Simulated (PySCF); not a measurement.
**Quadrupole couplings in Sn(NH2)Me3, C$_{3}$H$_{11}$NSn**

Bonds: Sn1-N2, Sn1-C5, Sn1-C9, Sn1-C13. N2 carries H3, H4; C5 carries H6, H7, H8; C9 carries H10, H11, H12; C13 carries H14, H15, H16.

Calculated values (PySCF 2.14 with density-fitted X2C routines): field gradients with picture change, PBE0/pcSseg-1 (x2c-TZVPall-2c with s functions decontracted on Sn), two-component X2C with spin–orbit coupling (screened-nuclear two-electron part), isolated molecule, Gaussian nuclear model, structure from PBE0-D3(BJ)/def2-SVP.

Quadrupole moments (barn): 14N 0.02044.

Task: Give Vzz, the asymmetry η and eQq/h.

Result: 
```
nucleus  atoms  Vzz (au)     η  eQq/h (MHz)
    14N     N2    -0.874  0.28        -4.20
```

Task: What do the heavy atoms' gradients become without picture change?

Result: 
| atoms | with picture change | without |
| --- | --- | --- |
| Sn1 | 1.157 | 1.266 |

Vzz in au. Without picture change the untransformed operator acts on decoupled orbitals, whose amplitude near the nucleus is too large.

The PySCF run behind this (16 atoms in its input) took 2.6 min on one thread of Intel Xeon Platinum 8488C, with a peak memory of 1.5 GiB. The host was shared with other jobs, which can slow a run.
